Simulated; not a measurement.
Two structures of CH₆OSSi, closed shell, reached by relaxing down either side of one saddle point (PBE0-D4/def2-TZVP). Energies are electronic, without zero-point energy. Program: an electronic-structure code. Basis: def2-TZVPP and def2-QZVPP. Cores are frozen in the correlated methods. Extrapolation: Hartree–Fock as exp(−7.88 √X), correlation as X^−2.97. First:

Si1  (-0.277, 0.391, -0.210)
O2  (0.899, 1.496, -0.532)
S3  (-0.482, -1.029, -1.802)
H4  (-0.821, -0.109, -2.720)
H5  (-1.506, 1.206, -0.075)
C6  (0.061, -0.623, 1.310)
H7  (1.736, 1.158, -0.855)
H8  (0.950, -1.246, 1.182)
H9  (-0.785, -1.277, 1.533)
H10  (0.224, 0.033, 2.168)
(Å)

Second:

```json
{"atom": "Si1", "x (Å)": "-0.7967", "y (Å)": "0.0422", "z (Å)": "-0.2948"}
{"atom": "O2", "x (Å)": "0.6679", "y (Å)": "1.1051", "z (Å)": "-1.0701"}
{"atom": "S3", "x (Å)": "-1.2109", "y (Å)": "-1.0555", "z (Å)": "-1.8933"}
{"atom": "H4", "x (Å)": "0.5886", "y (Å)": "0.6731", "z (Å)": "-1.9498"}
{"atom": "H5", "x (Å)": "-1.6383", "y (Å)": "1.1963", "z (Å)": "0.1176"}
{"atom": "C6", "x (Å)": "0.0903", "y (Å)": "-0.6049", "z (Å)": "1.2117"}
{"atom": "H7", "x (Å)": "1.5446", "y (Å)": "0.9020", "z (Å)": "-0.7164"}
{"atom": "H8", "x (Å)": "0.8787", "y (Å)": "-1.3104", "z (Å)": "0.9394"}
{"atom": "H9", "x (Å)": "-0.6297", "y (Å)": "-1.1480", "z (Å)": "1.8304"}
{"atom": "H10", "x (Å)": "0.5057", "y (Å)": "0.2000", "z (Å)": "1.8253"}
```

(1) Which bonds change from the first to the second?

(2) Give the saddle point's structure and its height above each. (An estimate is asked for; the value comes from the calculation.)

No T1 diagnostic of these runs exceeds 0.013.

Answers

(1) CH₆OSSi ([CH3][SiH]([OH])[SH]) → CH₄SSi ([CH3][SiH][S]) + H₂O (still joined by a long Si–O bond); bonds formed: O2–H4; bonds broken: S3–H4; bonds weakened to dative contacts: Si1–O2.

(2) Computed: 38.57 kcal/mol above the first and 5.08 kcal/mol above the second (CCSD(T) at an estimated basis limit (MP2 extrapolated from triple and quadruple zeta, plus CCSD(T) − MP2 in triple zeta)).
```json
{"atom": "Si1", "x (Å)": "-0.6828", "y (Å)": "0.1667", "z (Å)": "-0.2631"}
{"atom": "O2", "x (Å)": "0.6416", "y (Å)": "1.1014", "z (Å)": "-1.1024"}
{"atom": "S3", "x (Å)": "-0.9906", "y (Å)": "-0.8827", "z (Å)": "-1.9790"}
{"atom": "H4", "x (Å)": "0.3140", "y (Å)": "0.3530", "z (Å)": "-1.9224"}
{"atom": "H5", "x (Å)": "-1.6353", "y (Å)": "1.2236", "z (Å)": "0.1565"}
{"atom": "C6", "x (Å)": "0.0946", "y (Å)": "-0.6007", "z (Å)": "1.2402"}
{"atom": "H7", "x (Å)": "1.5458", "y (Å)": "0.9494", "z (Å)": "-0.7987"}
{"atom": "H8", "x (Å)": "0.9059", "y (Å)": "-1.2786", "z (Å)": "0.9658"}
{"atom": "H9", "x (Å)": "-0.6605", "y (Å)": "-1.1897", "z (Å)": "1.7683"}
{"atom": "H10", "x (Å)": "0.4673", "y (Å)": "0.1576", "z (Å)": "1.9347"}
```

Labels in which every atom is bracketed show which atoms are joined, not bond orders.

For scale, one of the runs: CCSD(T)/def2-TZVPP, 230 basis functions, launched by `dft run in.yaml --threads 4 --pin off --events-out ev --progress --plain --max-ram 9574MiB`. Hardware: 4 CPU threads of an Intel Xeon, shared host. Wall time 63 s; peak host memory 3.8 GiB.
